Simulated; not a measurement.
Species: Ts. Configuration: [Rn] 5f14 6d10 7s2 7p4 7d1 (a chosen configuration; the ground configuration is not known).

Calculated with a radial shooting solver on a logarithmic mesh with Libxc functionals: Dirac Kohn-Sham, PBE, spin-unpolarised, spherical densities, finite nucleus; open shells fill j = l - 1/2 first; Fermi nuclear charge, rms radius 6.13 fm (estimated from 0.836 A^(1/3) + 0.57 fm).

Energy parts (eV):
total: -1456530.80
kinetic: 2198592.40
electron-nucleus: -4143094.51
Hartree: 508949.94
exchange-correlation: -20978.63

Orbitals (lengths in bohr, moments of r in powers of bohr; r(max) is where P^2 peaks; r(90%) holds 90 % of the orbital's charge):
| orbital | occ. | eigenvalue (eV) | r(90%) | r(max) | <r^4> |
|---|---|---|---|---|---|
| 1s1/2 | 2 | -216203.8 | 0.0173 | 0.004635 | 4.665e-08 |
| 2s1/2 | 2 | -44943.61 | 0.0600 | 0.03164 | 5.387e-06 |
| 2p1/2 | 2 | -44035.67 | 0.0499 | 0.01977 | 2.684e-06 |
| 2p3/2 | 4 | -30009.28 | 0.0692 | 0.03280 | 9.592e-06 |
| 3s1/2 | 2 | -12180.47 | 0.147 | 0.09198 | 0.0001971 |
| 3p1/2 | 2 | -11686.93 | 0.139 | 0.08294 | 0.0001551 |
| 3p3/2 | 4 | -8268.661 | 0.174 | 0.1080 | 0.0003868 |
| 3d3/2 | 4 | -7447.681 | 0.154 | 0.08127 | 0.0002301 |
| 3d5/2 | 6 | -6899.936 | 0.162 | 0.08720 | 0.0002867 |
| 4s1/2 | 2 | -3569.375 | 0.304 | 0.2042 | 0.003684 |
| 4p1/2 | 2 | -3316.003 | 0.300 | 0.1979 | 0.003475 |
| 4p3/2 | 4 | -2327.475 | 0.364 | 0.2432 | 0.007554 |
| 4d3/2 | 4 | -1923.834 | 0.359 | 0.2292 | 0.007029 |
| 4d5/2 | 6 | -1772.789 | 0.375 | 0.2404 | 0.008393 |
| 4f5/2 | 6 | -1245.105 | 0.355 | 0.1952 | 0.006616 |
| 4f7/2 | 8 | -1200.021 | 0.362 | 0.1999 | 0.007181 |
| 5s1/2 | 2 | -977.8233 | 0.584 | 0.4048 | 0.05160 |
| 5p1/2 | 2 | -860.0726 | 0.594 | 0.4062 | 0.05491 |
| 5p3/2 | 4 | -567.8073 | 0.717 | 0.4896 | 0.1167 |
| 5d3/2 | 4 | -393.8473 | 0.763 | 0.5022 | 0.1475 |
| 5d5/2 | 6 | -353.9448 | 0.798 | 0.5246 | 0.1768 |
| 6s1/2 | 2 | -206.1543 | 1.16 | 0.7867 | 0.7945 |
| 6p1/2 | 2 | -160.4815 | 1.22 | 0.8167 | 0.9936 |
| 5f5/2 | 6 | -145.6737 | 0.923 | 0.5516 | 0.3147 |
| 5f7/2 | 8 | -136.5285 | 0.945 | 0.5631 | 0.3455 |
| 6p3/2 | 4 | -92.1683 | 1.53 | 1.003 | 2.425 |
| 6d3/2 | 4 | -37.2868 | 1.91 | 1.149 | 5.805 |
| 6d5/2 | 6 | -31.0461 | 2.04 | 1.214 | 7.608 |
| 7s1/2 | 2 | -27.1189 | 2.68 | 1.684 | 22.58 |
| 7p1/2 | 2 | -15.5528 | 3.16 | 1.884 | 43.72 |
| 7p3/2 | 2 | -7.3298 | 4.42 | 2.517 | 166.7 |
| 7d3/2 | 1 | -0.6654 | 12.8 | 5.862 | 11130 |
| 7d5/2 | 0 | -0.5899 | 13.7 | 7.045 | 14620 |

The highest occupied level is 7d3/2 at -0.665 eV. The density falls to 0.001 e/bohr^3 at r = 4.79 bohr.

The run behind this took 0.23 s of wall time on one thread (processor not recorded).
